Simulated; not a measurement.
C3H8BCl can be A, `CB(C)CCl`, or B, `CC(C)BCl`.

Isolated molecules relaxed with PBE0-D4/def2-TZVP; ΔE leaves out vibrations. CCSD(T)/CBS adds triple-zeta CCSD(T) − MP2 to the extrapolated MP2 energy (def2 sets, frozen cores). Functionals use def2-TZVPP. B3LYP here is the variant with VWN-RPA as its local correlation; programs differ in this. One conformer a species, not always the lowest.

Q: Which isomer does CCSD(T)/CBS put lower? Give the gap. (Estimate.)

A: the program gave: B, by 14.0 kcal/mol.

Q: Give E(B) − E(A) in kcal/mol with PBE-D4, B2PLYP, B3LYP, r2SCAN-D4, ωB97M-V, HF/def2-TZVPP, MP2/def2-TZVPP. (An estimate is asked.)

A: The calculation gave: PBE-D4 -12.1, B2PLYP -13.6, B3LYP -12.5, r2SCAN-D4 -12.4, ωB97M-V -13.2, HF/def2-TZVPP -14.9, MP2/def2-TZVPP -15.3. None reverses the order clearly.

Largest T1 diagnostic: 0.010.

From PBE to PBE0 (25 % exact exchange), in def2-TZVPP and without D4, E(B) − E(A) moves by −0.9 kcal/mol.

Wall times of runs on species here (13 atoms): PBE-D4/def2-TZVPP single point (2 runs), 2.4 to 3 s each; PBE0-D4/def2-TZVP vibrational analysis, 3.2 min. They ran on 4 threads of Arm Neoverse V1 or Intel Xeon Platinum 8488C. The hosts were shared, and the program was a development build.
